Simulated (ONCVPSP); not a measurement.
**Pseudopotential generation for gold: ONCV, PBEsol, scalar-relativistic.**

| Item | Value |
| --- | --- |
| Element | Au |
| Generator | ONCVPSP 4.0.1 |
| Type | optimised norm-conserving Vanderbilt (ONCV) |
| Functional | PBEsol |
| Relativity | scalar-relativistic |
| Frozen core | [Xe] |
| Valence charge | 25 |
| Reference configuration | 4f14 5d10 6s1 |
| Partial waves | 6s: rc 2.55 bohr, ncon 4, nbas 8, qcut 2.2 1/bohr, 2 projectors, debl 3.3 Ha; p scattering state at 0.08 Ha: rc 1.90 bohr, ncon 5, nbas 8, qcut 4.1 1/bohr, 2 projectors, debl 1.4 Ha; 5d: rc 2.20 bohr, ncon 4, nbas 9, qcut 6.2 1/bohr, 3 projectors, debl 1.1 Ha; 4f: rc 1.00 bohr, ncon 5, nbas 9, qcut 15.3 1/bohr, 2 projectors, debl 3 Ha |
| Local potential | polynomial inside 1.00 bohr (lpopt 5, dvloc0 3 Ha) |
| Core correction | polynomial model core, fcfact 0.45 |

**Question.** Does this generation succeed?

**Answer.** No. ONCVPSP 4.0.1 stopped with "optimize: ERROR ps0norm > uunorm, code will stop": the continuity conditions at rc already need more norm inside rc than the all-electron wave has, so norm conservation cannot be met. It happened in the p channel.

The ONCVPSP run behind this lasted 1.1 s of wall time on one thread (processor not recorded).
